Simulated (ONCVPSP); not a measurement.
**americium: excitation energies, all-electron against ONCV**

ONCVPSP 4.0.1 input, shortened (lines: element, Z, core and valence counts, functional; n l f; lmax; l rc ep ncon nbas qcut; lloc lpopt rc5 dvloc0; l nproj debl; icmod fcfact rcfact), PBE, scalar-relativistic:

```
  Am 95.00   13    4        4      upf
    1    0    2.00
    2    0    2.00
    2    1    6.00
    3    0    2.00
    3    1    6.00
    3    2   10.00
    4    0    2.00
    4    1    6.00
    4    2   10.00
    4    3   14.00
    5    0    2.00
    5    1    6.00
    5    2   10.00
    5    3    7.00
    6    0    2.00
    6    1    6.00
    7    0    2.00
    3
    0    2.65    0.00    3    6    6.00
    1    1.85    0.00    3    7    5.00
    2    2.15    0.26    4    8    5.20
    3    1.20    0.00    4    7   10.20
    4    3    0.95    0.00
    0    2    2.30
    1    2    3.40
    2    1    2.60
    3    2    1.50
    3    5.50    1.50
```

In the d channel the program set the typed energies aside and used 0.050 Ha.

Energies are relative to the spin-unpolarised reference configuration 5f7 6s2 6p6 7s2; without spin polarisation the order of configurations can differ from experiment. Not all tests gave a result: 1 of 4 tests not solved or not reliable.

```json
{"valence configuration": "5f7 6s2 6p6 7s1", "charge": "+1", "ΔE all-electron (eV)": "6.393", "error AE − PS (meV)": "-4.9"}
{"valence configuration": "5f7 6s2 6p6 7s0", "charge": "+2", "ΔE all-electron (eV)": "18.268", "error AE − PS (meV)": "-15"}
{"valence configuration": "5f7 6s2 6p6 6d1 7s1", "charge": "0", "ΔE all-electron (eV)": "2.718", "error AE − PS (meV)": "-11"}
```

Note: ghosts flagged at negative energy: s at -237.6 eV, p at -33.8 eV, d at -35.5 eV; GHOST(+) flags only above 600 eV. A true bound ghost makes a file unfit for plane-wave use.

Time and hardware: the ONCVPSP run behind this took 4.5 s of wall time on one thread (processor not recorded).
